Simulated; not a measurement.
The actinium ion Ac+, configuration [Rn] 7s2 (the NIST ground configuration).

Calculated with a radial shooting solver on a logarithmic mesh with Libxc functionals: Dirac Kohn-Sham, PBE, spin-unpolarised, spherical densities, finite nucleus; Fermi nuclear charge, rms radius 5.6697 fm.

Energy parts (hartree):
part                       energy
total                 -25773.2750
kinetic                31001.8862
electron-nucleus      -65988.7475
Hartree                 9663.7288
exchange-correlation    -450.1425

Orbitals (lengths in bohr, moments of r in powers of bohr; r(max) is where P^2 peaks; r(90%) holds 90 % of the orbital's charge):
orbital,occ.,eigenvalue (hartree),<r^4>,r(90%),r(max),small-component weight
1s1/2,2,-3923.506,2.337e-07,0.0265,0.008617,1.18e-01
2s1/2,2,-723.8188,0.00003224,0.0938,0.05105,2.76e-02
2p1/2,2,-697.7695,0.00001859,0.0815,0.03672,2.77e-02
2p3/2,4,-578.3540,0.00003335,0.0945,0.04527,2.38e-02
3s1/2,2,-180.6588,0.001150,0.228,0.1439,9.42e-03
3p1/2,2,-168.7012,0.0009800,0.220,0.1334,9.38e-03
3p3/2,4,-141.4352,0.001502,0.244,0.1504,8.22e-03
3d3/2,4,-122.0557,0.0009602,0.219,0.1160,8.11e-03
3d5/2,6,-116.4295,0.001087,0.226,0.1206,7.81e-03
4s1/2,2,-45.07136,0.02383,0.484,0.3210,3.37e-03
4p1/2,2,-39.71619,0.02448,0.488,0.3172,3.27e-03
4p3/2,4,-32.73217,0.03630,0.538,0.3507,2.82e-03
4d3/2,4,-24.07902,0.03908,0.550,0.3393,2.61e-03
4d5/2,6,-22.78397,0.04368,0.566,0.3491,2.50e-03
4f5/2,6,-11.44598,0.05057,0.587,0.3000,2.16e-03
4f7/2,8,-11.11981,0.05346,0.595,0.3043,2.11e-03
5s1/2,2,-9.86194,0.4606,1.01,0.6754,1.03e-03
5p1/2,2,-7.84341,0.5672,1.07,0.6979,9.44e-04
5p3/2,4,-6.27747,0.8522,1.18,0.7699,7.96e-04
5d3/2,4,-3.32576,1.577,1.38,0.8439,6.11e-04
5d5/2,6,-3.09898,1.788,1.43,0.8684,5.78e-04
6s1/2,2,-1.73992,11.71,2.27,1.465,2.43e-04
6p1/2,2,-1.17755,19.51,2.58,1.610,1.92e-04
6p3/2,4,-0.92680,31.74,2.92,1.801,1.52e-04
7s1/2,2,-0.34003,434.0,5.63,3.558,4.15e-05
6d3/2,0,-0.31210,191.2,4.61,2.478,6.60e-05
6d5/2,0,-0.29401,223.8,4.79,2.580,6.07e-05
7p1/2,0,-0.22768,926.1,6.82,4.233,2.85e-05
7p3/2,0,-0.19587,1378,7.52,4.705,2.40e-05

The highest occupied level is 7s1/2 at -9.253 eV. The density falls to 0.001 e/bohr^3 at r = 5.15 bohr.

Timing: the calculation behind this took 0.22 s (wall time) on one thread (processor not recorded).
